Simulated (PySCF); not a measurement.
Isomers of C4H14N2Si3.

All values: PBE0/pcSseg-1 (PySCF) at GFN2-xTB geometries, gas phase, one conformer each.

(1) Rank by the lowest Hirshfeld charge on any atom, lowest value first.
A. `[H]/[N:1]=[CH:2]/[C@@H:3]([C@@H:4]1[CH2:5][SiH2:6]1)[N:7]([SiH3:8])[SiH3:9]` with N1–C2–C3–C4 18°, C2–C3–C4–C5 48°, C2–C3–N7–Si8 143°
B. `[SiH3:1][C@H:2]([CH:3]1[CH2:4][CH2:5]1)[SiH:6]1[NH:7][SiH2:8][NH:9]1` with Si1–C2–C3–C4 80°, Si1–C2–Si6–N7 64°
C. `[CH3:1][C@@H:2]([SiH3:3])[Si@:4]([NH2:5])([C:6]#[N:7])[CH2:8][SiH3:9]` with C1–C2–Si4–N5 -67°, C2–Si4–N5–H 171° and -48°, C2–Si4–C8–Si9 52°

(2) Rank by dipole moment, highest first.
A. `[H]/[N:1]=[CH:2]/[C@@H:3]([C@@H:4]1[CH2:5][SiH2:6]1)[N:7]([SiH3:8])[SiH3:9]` with N1–C2–C3–C4 18°, C2–C3–C4–C5 48°, C2–C3–N7–Si8 143°
B. `[SiH3:1][C@H:2]([CH:3]1[CH2:4][CH2:5]1)[SiH:6]1[NH:7][SiH2:8][NH:9]1` with Si1–C2–C3–C4 80°, Si1–C2–Si6–N7 64°
C. `[CH3:1][SiH2:2][N:3]([SiH3:4])[SiH2:5][CH2:6][CH2:7][C:8]#[N:9]` with C1–Si2–N3–Si4 -22°, Si2–N3–Si5–C6 -151°, N3–Si5–C6–C7 50°, Si5–C6–C7–C8 -178°
D. `[CH3:1][C@@H:2]([SiH3:3])[Si@:4]([NH2:5])([C:6]#[N:7])[CH2:8][SiH3:9]` with C1–C2–Si4–N5 -67°, C2–Si4–N5–H 171° and -48°, C2–Si4–C8–Si9 52°

(3) Rank by the highest Hirshfeld charge on any atom, lowest value first.
A. `[H]/[N:1]=[CH:2]/[C@@H:3]([C@@H:4]1[CH2:5][SiH2:6]1)[N:7]([SiH3:8])[SiH3:9]` with N1–C2–C3–C4 18°, C2–C3–C4–C5 48°, C2–C3–N7–Si8 143°
B. `[SiH3:1][C@H:2]([CH:3]1[CH2:4][CH2:5]1)[SiH:6]1[NH:7][SiH2:8][NH:9]1` with Si1–C2–C3–C4 80°, Si1–C2–Si6–N7 64°
C. `[CH3:1][SiH2:2][N:3]([SiH3:4])[SiH2:5][CH2:6][CH2:7][C:8]#[N:9]` with C1–Si2–N3–Si4 -22°, Si2–N3–Si5–C6 -151°, N3–Si5–C6–C7 50°, Si5–C6–C7–C8 -178°
D. `[CH3:1][C@@H:2]([SiH3:3])[Si@:4]([NH2:5])([C:6]#[N:7])[CH2:8][SiH3:9]` with C1–C2–Si4–N5 -67°, C2–Si4–N5–H 171° and -48°, C2–Si4–C8–Si9 52°

## Answers

(1) B (-0.345 e), C (-0.305 e), A (-0.258 e).

(2) C (4.27 D), D (3.90 D), A (1.93 D), B (0.77 D).

(3) A (+0.346 e), C (+0.373 e), B (+0.412 e), D (+0.439 e).

All values together:

```json
{"SMILES": "C[SiH2]N([SiH3])[SiH2]CCC#N", "μ (D)": "4.27", "HOMO (eV)": "-7.67", "LUMO (eV)": "-0.12", "lowest IAO charge (e)": "-1.035 (N)", "highest IAO charge (e)": "+0.890 (Si)", "lowest Hirshfeld charge (e)": "-0.346 (N)", "highest Hirshfeld charge (e)": "+0.373 (Si)"}
{"SMILES": "[SiH3][C@H](C1CC1)[SiH]1N[SiH2]N1", "μ (D)": "0.77", "HOMO (eV)": "-6.86", "LUMO (eV)": "-0.11", "lowest IAO charge (e)": "-0.968 (N)", "highest IAO charge (e)": "+1.139 (Si)", "lowest Hirshfeld charge (e)": "-0.345 (N)", "highest Hirshfeld charge (e)": "+0.412 (Si)"}
{"SMILES": "[H]/N=C/[C@@H]([C@@H]1C[SiH2]1)N([SiH3])[SiH3]", "μ (D)": "1.93", "HOMO (eV)": "-6.42", "LUMO (eV)": "-0.71", "lowest IAO charge (e)": "-0.775 (N)", "highest IAO charge (e)": "+0.736 (Si)", "lowest Hirshfeld charge (e)": "-0.258 (N)", "highest Hirshfeld charge (e)": "+0.346 (Si)"}
{"SMILES": "C[C@@H]([SiH3])[Si@](N)(C#N)C[SiH3]", "μ (D)": "3.90", "HOMO (eV)": "-8.04", "LUMO (eV)": "-0.22", "lowest IAO charge (e)": "-0.831 (N/C)", "highest IAO charge (e)": "+1.144 (Si)", "lowest Hirshfeld charge (e)": "-0.305 (N)", "highest Hirshfeld charge (e)": "+0.439 (Si)"}
```

Conformers: `[CH3:1][SiH2:2][N:3]([SiH3:4])[SiH2:5][CH2:6][CH2:7][C:8]#[N:9]` with C1–Si2–N3–Si4 -22°, Si2–N3–Si5–C6 -151°, N3–Si5–C6–C7 50°, Si5–C6–C7–C8 -178°; `[SiH3:1][C@H:2]([CH:3]1[CH2:4][CH2:5]1)[SiH:6]1[NH:7][SiH2:8][NH:9]1` with Si1–C2–C3–C4 80°, Si1–C2–Si6–N7 64°; `[H]/[N:1]=[CH:2]/[C@@H:3]([C@@H:4]1[CH2:5][SiH2:6]1)[N:7]([SiH3:8])[SiH3:9]` with N1–C2–C3–C4 18°, C2–C3–C4–C5 48°, C2–C3–N7–Si8 143°; `[CH3:1][C@@H:2]([SiH3:3])[Si@:4]([NH2:5])([C:6]#[N:7])[CH2:8][SiH3:9]` with C1–C2–Si4–N5 -67°, C2–Si4–N5–H 171° and -48°, C2–Si4–C8–Si9 52°.

Time and hardware: 4 timed runs behind this (PBE0/pcSseg-1 NMR shielding; inputs of 23 atoms) took 97 s to 2.7 min of wall time each, on one thread of Arm Neoverse N1 or Intel Xeon (where recorded). Some hosts were shared with other jobs, which can slow a run.
